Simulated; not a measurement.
Compare A (`OBC(F)Cl`) with its isomer B (`BC(O)(F)Cl`).

Isolated molecules relaxed with PBE0-D4/def2-TZVP; ΔE leaves out vibrations. CCSD(T)/CBS adds triple-zeta CCSD(T) − MP2 to the extrapolated MP2 energy (def2 sets, frozen cores). DFT in def2-TZVPP. B3LYP here is the variant with VWN-RPA as its local correlation; programs differ in this. Each species was taken in one conformer, which may not be the lowest. Close contacts that the SMILES don't draw, and that count in the energies: O···B 1.81 Å in `BC(O)(F)Cl`.

A:

```xyz
8

O    -1.560   -0.136    0.722
B    -0.416    0.532    0.528
C     0.758   -0.156   -0.294
F     0.494   -1.485   -0.530
Cl    0.802    0.714   -1.853
H    -1.542   -1.024    0.343
H    -0.297    1.638    0.958
H     1.762   -0.084    0.127
```

B:

Z-matrix (Å, degrees):
```
B
O 1 1.810
C 1 1.545 2 50.8
H 1 1.192 2 108.6 3 -109.4
H 1 1.187 2 108.0 3 113.8
H 2 0.968 1 109.6 3 97.6
F 3 1.346 1 121.2 2 -102.6
Cl 3 1.742 1 125.0 2 103.6
```

(1) Which isomer does CCSD(T)/CBS put lower? Give the gap. (An estimate is asked.)

(2) Give E(B) − E(A) in kcal/mol with HF/def2-TZVPP, B3LYP-D4, r2SCAN-D4, B3LYP, BLYP-D4, LDA (SPW92), PBE-D4. (Estimate.)

(3) Does the order hold for the free energy at 298.15 K (harmonic terms from PBE0-D4)? (Best estimate.)

Largest T1 diagnostic: 0.013.

Results:

(1) Computed: A, by 51.9 kcal/mol.

(2) The program gave: HF/def2-TZVPP 57.1, B3LYP-D4 52.3, r2SCAN-D4 49.7, B3LYP 52.6, BLYP-D4 51.1, LDA (SPW92) 46.4, PBE-D4 48.3. None reverses the order clearly.

(3) The program gave: Yes: G(B) − G(A) = +50.3 kcal/mol, for one conformer each.

Leaving LDA and LC-ωPBE aside and taking each functional with its dispersion term where it has one, the values, not all of them listed here, spread over 6.2 kcal/mol, from revPBE-D4 to BHLYP-D4. LDA lies −2.1 kcal/mol from PBE without D4. From r2SCAN to r2SCAN0 (25 % exact exchange), in def2-TZVPP and without D4, E(B) − E(A) moves by +1.3 kcal/mol.

Wall-clock times of runs on species here (8 atoms): revPBE-D4/def2-TZVPP single point (2 runs), 2.5 to 2.8 s each; PBE-D4/def2-TZVPP single point (2 runs), 3 to 3.3 s each; PBE0-D4/def2-TZVPP single point (2 runs), 3.6 to 3.8 s each; B3LYP-D4/def2-TZVPP single point (2 runs), 5.5 to 6 s each; PBE0-D4/def2-TZVP relaxation (2 runs), 39 to 66 s each; PBE0-D4/def2-TZVP vibrational analysis (2 runs), 2.3 to 2.6 min each. They ran on 2 threads of Arm Neoverse V1. The hosts were shared, and the program was a development build.
